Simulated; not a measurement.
All-electron atom: the oganesson ion Og6+ in [Rn] 5f14 6d10 7s1 7p(1/2: 1, 3/2: 0) (not the ground configuration). Method: Dirac Kohn-Sham, relativistic LDA (MacDonald-Vosko exchange, VWN5 correlation), spin-unpolarised, spherical densities, finite nucleus; Fermi nuclear charge, rms radius 6.14 fm (estimated from 0.836 A^(1/3) + 0.57 fm); computed with a radial shooting solver on a logarithmic mesh with Libxc functionals.

Unscreened Slater integrals over Kohn-Sham orbitals (hartree). Large and small components are both included. Empty in this configuration: 7p3/2.

integral            value
F0(7p1/2,7p1/2)   0.48875
F0(7p1/2,7s1/2)   0.50884
G1(7p1/2,7s1/2)   0.35397
F0(7p1/2,6d5/2)   0.55368
G3(7p1/2,6d5/2)   0.13689
F0(7p1/2,6d3/2)   0.56075
G1(7p1/2,6d3/2)   0.15383
F0(7p1/2,7p3/2)   0.43678
G2(7p1/2,7p3/2)   0.19690
F0(7s1/2,7s1/2)   0.53290
F0(7s1/2,6d5/2)   0.58920
G2(7s1/2,6d5/2)   0.20446
F0(7s1/2,6d3/2)   0.59809
G2(7s1/2,6d3/2)   0.17857
F0(7s1/2,7p3/2)   0.44886
G1(7s1/2,7p3/2)   0.20630
F0(6d5/2,6d5/2)   0.69285
F2(6d5/2,6d5/2)   0.37740
F4(6d5/2,6d5/2)   0.25851
F0(6d5/2,6d3/2)   0.71072
F2(6d5/2,6d3/2)   0.38554
G2(6d5/2,6d3/2)   0.38280
G4(6d5/2,6d3/2)   0.26244
F0(6d5/2,7p3/2)   0.47543
F2(6d5/2,7p3/2)   0.18539
G1(6d5/2,7p3/2)  0.065493
G3(6d5/2,7p3/2)  0.060546
F0(6d3/2,6d3/2)   0.73065
F2(6d3/2,6d3/2)   0.39731
F0(6d3/2,7p3/2)   0.47990
F2(6d3/2,7p3/2)   0.17737
G1(6d3/2,7p3/2)  0.053374
G3(6d3/2,7p3/2)  0.052196
F0(7p3/2,7p3/2)   0.40327
F2(7p3/2,7p3/2)   0.22588

Run time: the calculation behind this took 0.23 s of wall time on one thread (processor not recorded).
